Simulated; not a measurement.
Reactions of `C[O][Ga]([OH])[O]C`.

Gas-phase electronic energies from the program, PBE0-D4/def2-TZVP geometries. CBS: MP2 limit from def2 TZ/QZ plus the TZ coupled-cluster correction, frozen cores. This one scheme is used for every species. Functionals use def2-TZVPP. B3LYP here is the variant with VWN-RPA as its local correlation; programs differ in this. Open shells (•) are unrestricted, without spin–orbit coupling. def2 core potentials past Kr. For Au, Br, Ga, Ge, Nb, Sb, Sn, Te outer-core shells are correlated without core-valence functions, which leaves a few kJ/mol of doubt a bond. Scalar relativity is left out up to krypton. Each species was taken in one conformer, which may not be the lowest.

| reaction | ωB97X-V (kcal/mol) | B3LYP-D4 (kcal/mol) | HF/CBS(def2) (kcal/mol) | PBE-D4 (kcal/mol) | CCSD(T)/CBS(def2) (kcal/mol) |
| --- | --- | --- | --- | --- | --- |
| `C[O][Ga]([OH])[O]C` + `[Cl][Au]` → `C[O][Ga]([OH])[Cl]` + `C[O][Au]` | 16.6 | 13.4 | 24.4 | 9.7 | 15.5 |
| `C[O][Ga]([OH])[O]C` + `[NH]=[Nb]([OH])([OH])[F]` → `C[O][Nb](=[NH])([OH])[F]` + `C[O][Ga]([OH])[OH]` | -3.6 | -4.0 | -3.7 | -4.1 | -4.3 |
| `C[O][Ga]([OH])[O]C` + `[SiH3][CH2][AlH][Cl]` → `C[O][Ga]([OH])[CH2][SiH3]` + `C[O][AlH][Cl]` | -19.6 | -21.0 | -19.5 | -19.7 | -20.8 |
| `C[O][Ga]([OH])[O]C` + `[OH][GeH]([F])[F]` → `C[O][Ga]([OH])[OH]` + `C[O][GeH]([F])[F]` | -1.5 | -1.3 | -1.5 | -1.2 | -1.7 |
| `C[O][Ga]([OH])[O]C` → `C[O][Ga][O]C`• + `[OH]`• | 107.6 | 101.3 | 74.5 | 103.7 | 111.3 |
| `C[O][Ga]([OH])[O]C` + `[NH2][SbH][SH]` → `C[O][Ga]([SH])[O]C` + `[NH2][SbH][OH]` | -0.4 | 0.1 | 0.9 | -0.2 | 0.1 |
| `C[O][Ga]([OH])[O]C` + `[Cl][Sn][Br]` → `C[O][Ga]([OH])[Br]` + `C[O][Sn][Cl]` | -2.4 | -1.7 | 0.6 | -2.6 | -2.1 |
| `C[O][Ga]([OH])[O]C` + `[NH2][SbH2]` → `[CH3][SbH][NH2]` + `C[O][Ga]([OH])[OH]` | -19.3 | -19.3 | -17.3 | -20.2 | -22.6 |
| `C[O][Ga]([OH])[O]C` + `N=C(F)F` → `CN=C(F)F` + `C[O][Ga]([OH])[OH]` | -8.0 | -7.7 | -6.9 | -8.5 | -8.7 |
| `C[O][Ga]([OH])[O]C` + `B[TeH]` → `B[Te]C` + `C[O][Ga]([OH])[OH]` | -15.2 | -15.5 | -12.7 | -17.0 | -18.5 |

Largest T1 diagnostic: 0.033, for `C[O][Au]`, so its coupled-cluster energy is less sure.

Wall times of runs on species here (2 to 15 atoms): PBE0-D4/def2-TZVPP single point (26 runs), 0.41 to 11 s each on 2 to 4 threads, plus one NVIDIA H100 GPU for 3 of the runs; PBE0-D4/def2-TZVP vibrational analysis (21 runs), 2.7 s to 9.2 min each on 2 to 4 threads, plus one NVIDIA H100 GPU for 3 of the runs. They ran on various AMD EPYC, Arm Neoverse and Intel Xeon processors (where recorded). Some hosts and some GPUs were shared, so the times are rough. The program was a development build.
